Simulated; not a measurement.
Reactions of C$_{2}$H$_{8}$AlFSi, SMILES `C[CH]([AlH2])[SiH2]F`.

Computed with an electronic-structure code on PBE0-D4/def2-TZVP structures; ΔE is electronic, products minus reactants. CCSD(T)/CBS is the MP2 limit (def2-TZVPP, def2-QZVPP) plus CCSD(T) − MP2 in def2-TZVPP, frozen cores. This one scheme is used for every species. DFT in def2-TZVPP. One conformer a species, not always the lowest. Close contacts that the SMILES don't draw, and that count in the energies: F···Al 2.07 Å in `C[CH]([AlH2])[SiH2]F`.

```json
{"reaction": "`C[CH]([AlH2])[SiH2]F` + `OCF` → `COCF` + `F[SiH2][CH2][AlH2]`", "PBE0-D4 (kJ/mol)": "37", "ωB97M-V (kJ/mol)": "36", "CCSD(T)/CBS(def2) (kJ/mol)": "35"}
{"reaction": "`C[CH]([AlH2])[SiH2]F` → `[CH3][Al]([F])[CH2][SiH3]`", "PBE0-D4 (kJ/mol)": "-110", "ωB97M-V (kJ/mol)": "-107", "CCSD(T)/CBS(def2) (kJ/mol)": "-111"}
{"reaction": "`C[CH]([AlH2])[SiH2]F` + `N[Si](O)(O)F` → `O[Si](O)(F)N[SiH2]F` + `C[CH2][AlH2]`", "PBE0-D4 (kJ/mol)": "-39", "ωB97M-V (kJ/mol)": "-42", "CCSD(T)/CBS(def2) (kJ/mol)": "-44"}
{"reaction": "`C[CH]([AlH2])[SiH2]F` + PH₃ → `F[SiH2]P` + `C[CH2][AlH2]`", "PBE0-D4 (kJ/mol)": "12", "ωB97M-V (kJ/mol)": "21", "CCSD(T)/CBS(def2) (kJ/mol)": "16"}
{"reaction": "`C[CH]([AlH2])[SiH2]F` + `BC[SiH3]` → `BC([SiH3])[SiH2]F` + `C[CH2][AlH2]`", "PBE0-D4 (kJ/mol)": "11", "ωB97M-V (kJ/mol)": "13", "CCSD(T)/CBS(def2) (kJ/mol)": "10"}
{"reaction": "`C[CH]([AlH2])[SiH2]F` → `C[CH2][AlH2]` + `F[SiH]`", "PBE0-D4 (kJ/mol)": "247", "ωB97M-V (kJ/mol)": "232", "CCSD(T)/CBS(def2) (kJ/mol)": "237"}
{"reaction": "`C[CH]([AlH2])[SiH2]F` + `OC[SiH](F)F` → `F[SiH](F)C[O][AlH2]` + `CC[SiH2]F`", "PBE0-D4 (kJ/mol)": "-115", "ωB97M-V (kJ/mol)": "-120", "CCSD(T)/CBS(def2) (kJ/mol)": "-124"}
{"reaction": "`C[CH]([AlH2])[SiH2]F` + `N=C=CO` → `N=C=C[O][AlH2]` + `CC[SiH2]F`", "PBE0-D4 (kJ/mol)": "-117", "ωB97M-V (kJ/mol)": "-122", "CCSD(T)/CBS(def2) (kJ/mol)": "-126"}
{"reaction": "`C[CH]([AlH2])[SiH2]F` + CH₃NH₂ → `CN[SiH2]F` + `C[CH2][AlH2]`", "PBE0-D4 (kJ/mol)": "-37", "ωB97M-V (kJ/mol)": "-39", "CCSD(T)/CBS(def2) (kJ/mol)": "-41"}
{"reaction": "`C[CH]([AlH2])[SiH2]F` + `CCN` → `CC[NH][AlH2]` + `CC[SiH2]F`", "PBE0-D4 (kJ/mol)": "-77", "ωB97M-V (kJ/mol)": "-78", "CCSD(T)/CBS(def2) (kJ/mol)": "-82"}
```

Largest T1 diagnostic: 0.015, for `N=C=C[O][AlH2]`.

Wall-clock times of runs on species here (3 to 13 atoms): PBE0-D4/def2-TZVPP single point (22 runs), 0.4 to 12 s each on 2 to 4 threads, plus one NVIDIA H100 GPU for one of the runs; CCSD(T)/def2-QZVPP single point (3 runs), 4.4 to 43 s each on 2 threads, plus one NVIDIA H100 GPU for one of the runs; PBE0-D4/def2-TZVP relaxation (22 runs), 2.5 s to 5.7 min each on 2 to 4 threads, plus one NVIDIA H100 GPU for 2 of the runs; PBE0-D4/def2-TZVP vibrational analysis (18 runs), 3.7 s to 3.7 min each on 2 to 4 threads, plus one NVIDIA H100 GPU for one of the runs. They ran on various AMD EPYC, Arm Neoverse and Intel Xeon processors (where recorded). Some hosts and some GPUs were shared with other jobs. The program was a development build.
